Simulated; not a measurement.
Consider the formal exchange of groups at a W–Cl bond: `[NH]=[W](=[NH])([F])[Cl]` + `C=CCN` → `[NH]=[W](=[NH])([NH2])[F]` + `C=CCCl`.

Calculated with an electronic-structure code (gas phase, PBE0-D4/def2-TZVP geometries, no zero-point term in ΔE). CCSD(T)/CBS adds triple-zeta CCSD(T) − MP2 to the extrapolated MP2 energy (def2 sets, frozen cores). DFT in def2-TZVPP. Elements past krypton have def2 core potentials. For W outer-core shells are correlated without core-valence functions, which leaves a few kJ/mol of doubt a bond. One conformer a species, not always the lowest.

```
                    species  ωB97X-V energy (Eh)
 `[NH]=[W](=[NH])([F])[Cl]`           -737.94303
                    `C=CCN`           -173.26337
`[NH]=[W](=[NH])([NH2])[F]`           -333.73774
                   `C=CCCl`           -577.45711
```

**Question.** Work out ΔE.

**Answer.** ΔE = (-333.73774) + (-577.45711) − (-737.94303) − (-173.26337) = 0.01155 Eh = +30.3 kJ/mol. CCSD(T)/CBS gives +30.4 kJ/mol.

Largest T1 diagnostic among the species: 0.020.

Leaving LDA and LC-ωPBE aside and taking each functional with its dispersion term where it has one, the values, not all of them listed here, spread over 12.1 kJ/mol, from BLYP-D4 to B97M-V. From BLYP to BHLYP (50 % exact exchange), in def2-TZVPP and without D4, ΔE moves by +5.2 kJ/mol. At CCSD(T), def2-SVP lies +13.0 kJ/mol from the extrapolated value and def2-TZVPP +1.4 kJ/mol.

Wall-clock times of runs on species here (7 to 11 atoms): BLYP-D4/def2-TZVPP single point (4 runs), 1.2 to 2.4 s each; CCSD(T)/def2-SVP single point (4 runs), 1.6 to 11 s each; B97M-V/def2-TZVPP single point (4 runs), 6 to 11 s each; CCSD(T)/def2-TZVPP single point (4 runs), 39 s to 4.2 min each. They ran on 2 to 4 threads of Arm Neoverse V1 (where recorded). Some hosts were shared, so the times are rough. The program was a development build.
